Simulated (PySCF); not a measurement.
Predicted microwave data (PBE0/pcSseg-1 in PySCF (dipole) on a GFN2-xTB geometry, gas phase) for one isomer of C7H11OP:

| Item | Value |
| --- | --- |
| Rotational constants | A = 2436, B = 647.1, C = 581.2 MHz |
| Dipole components | \|μa\| = 2.11 D, \|μb\| = 2.28 D, \|μc\| = 0.05 D |
| Inertial defect | -118.98 u·Å² |
| κ | -0.93 |

Question: Which candidate fits, each taken in the one conformer that was computed?
A. `[CH2:1]=[CH:2][CH2:3][P@@:4]([CH3:5])(=[O:6])[C:7]#[C:8][CH3:9]` with C1–C2–C3–P4 116°, C2–C3–P4–C5 -68°
B. `[CH3:1][O:2][CH:3]1[CH:4]=[CH:5][P:6]([CH3:7])[CH:8]=[CH:9]1` with C1–O2–C3–C4 160°, O2–C3–C4–C5 169°, C4–C5–P6–C7 -139°, C5–P6–C8–C9 40°, O2–C3–C9–C8 -166°
C. `[CH2:1]=[CH:2][CH2:3][P:4]=[C:5]=[C:6]([CH3:7])[O:8][CH3:9]` with C1–C2–C3–P4 -107°, C2–C3–P4–C5 -56°, C5–C6–O8–C9 172°

Answer: C. It is C=CCP=C=C(C)OC, a near-prolate asymmetric top, point group C1. The candidates at the same level (rigid rotor, commonest isotopes):

```
              SMILES  A (MHz)  B (MHz)  C (MHz)  μa (D)  μb (D)  μc (D)  Δ (u·Å²)  point group                        rotor
      C=CCP=C=C(C)OC     2436    647.1    581.2    2.11    2.28    0.05   -118.98           C1  near-prolate asymmetric top
     COC1C=CP(C)C=C1     3747    797.3    711.4    0.12    0.77    0.27    -58.31           C1  near-prolate asymmetric top
C=CC[P@@](C)(=O)C#CC     2583    690.9    651.2    1.79    3.17    2.67   -151.04           C1  near-prolate asymmetric top
```

`COC1C=CP(C)C=C1` has A 54 % too high; `C=CC[P@@](C)(=O)C#CC` has C 12 % too high. No structure here is proved a minimum.

Run times: 3 timed runs behind this (PBE0/pcSseg-1 NMR shielding; inputs of 20 atoms) took 40 s to 2.1 min of wall time each, on one thread of Arm Neoverse V1 (where recorded). Some hosts were shared with other jobs, which can slow a run.
